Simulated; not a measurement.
Re III, 73 electrons, occupied as [Xe] 4f14 5d5.

Method: scalar-relativistic Kohn-Sham, OLYP, spin-unpolarised, spherical densities, point nucleus; computed with a radial shooting solver on a logarithmic mesh with Libxc functionals.

Energy parts (hartree):
total: -16697.2816
kinetic: 18455.1596
electron-nucleus: -41290.7132
Hartree: 6474.4704
exchange-correlation: -336.1984

Orbitals (lengths in bohr, moments of r in powers of bohr):
orbital  occ.  eigenvalue (hartree)   <1/r>      <r>
1s          2             -2634.106   88.79  0.01803
2s          2             -457.4534   20.77  0.07621
2p          6             -399.3006   18.75  0.06834
3s          2             -106.4161   7.695   0.1974
3p          6             -89.27101   7.087   0.1978
3d         10             -69.86949   6.693   0.1792
4s          2             -22.69650   3.277   0.4404
4p          6             -17.07162   2.973   0.4684
4d         10             -10.02307   2.651   0.4995
5s          2              -3.75144   1.295    1.035
5p          6              -2.34469   1.092    1.204
4f         14              -2.18861   2.169   0.5788
5d          5              -0.78308  0.7344    1.770

The highest occupied level is 5d at -21.309 eV. The density falls to 0.001 e/bohr^3 at r = 3.71 bohr. Summed over all electrons, <r^2> = 42.13 bohr^2, which gives a Langevin (diamagnetic) susceptibility term of -33.4 x 10^-6 cm^3/mol. For comparison, the ionisation energy in NIST's Atomic Spectra Database is 27 eV (theoretical). In exact Kohn-Sham theory the highest level is minus the ionisation energy, but local and semilocal functionals leave it too shallow, through self-interaction and a potential that decays too fast; potentials with the right tail come closer.

Beside tabulated values, note that spin-unpolarised runs miss the spin-polarisation part of the exchange energy of open shells.

Run time: the calculation behind this took 0.17 s of wall time on one thread (processor not recorded).
